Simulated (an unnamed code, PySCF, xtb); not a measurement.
Torsion H4–C1–Te2–Br3 in CH3BrTe (SMILES C[Te]Br); at each angle all else is relaxed with GFN2-xTB, and the levels are single points there.
Geometry at 60° (charge 0, multiplicity 1):
| atom | x (Å) | y (Å) | z (Å) |
|---|---|---|---|
| C | -0.6932 | -0.0463 | 0.0132 |
| Te | 0.9783 | 1.3137 | -0.0603 |
| Br | 2.6125 | -0.4121 | 0.6378 |
| H | -0.8143 | -0.4487 | 1.0115 |
| H | -1.5699 | 0.5281 | -0.2542 |
| H | -0.5602 | -0.8550 | -0.6950 |
Energies count from the point at 60°.

Correlated levels freeze the cores. Filled d and f shells under p-block atoms count as core. CBS(a, b) extrapolates the correlation energy as X⁻³ and adds the Hartree–Fock energy of set b.

The values were computed with the unnamed code (Gaussian orbitals); PySCF for M06-2X, the dispersion terms; xtb for the GFN methods. Each number belongs to the level named beside it. In def2 rows elements past Kr take small-core potentials, without spin–orbit coupling.

Energies in kJ/mol.

| dihedral (°) | GFN2-xTB | SVWN5/def2-TZVPP | BLYP-D4/def2-TZVPP | M06-2X/def2-TZVPP | CCSD(T)/def2-TZVPP | MP2/CBS(def2-TZVPP, def2-QZVPP) + ΔCCSD(T)/def2-TZVPP |
|---|---|---|---|---|---|---|
| 0 | 3.6 | 4.2 | 4.1 | [?] | 4.9 | 4.5 |
| 20 | 2.7 | 3.2 | 3.1 | 3.6 | 3.7 | 3.3 |
| 40 | 0.9 | 1.1 | 1.1 | 1.3 | 1.3 | 1.1 |
| 60 | 0.0 | 0.0 | 0.0 | 0.0 | 0.0 | 0.0 |
| 80 | 0.8 | 0.9 | 0.9 | 1.1 | 1.1 | 0.9 |
| 100 | 2.6 | 3.2 | 3.1 | 3.6 | 3.7 | 3.3 |
| 120 | 3.6 | 4.2 | 4.1 | [?] | 4.9 | 4.5 |

### Question
Complete the blanks.

### Answer

- 0, M06-2X/def2-TZVPP: 4.7
- 120, M06-2X/def2-TZVPP: 4.7

The unnamed code is an electronic-structure program.
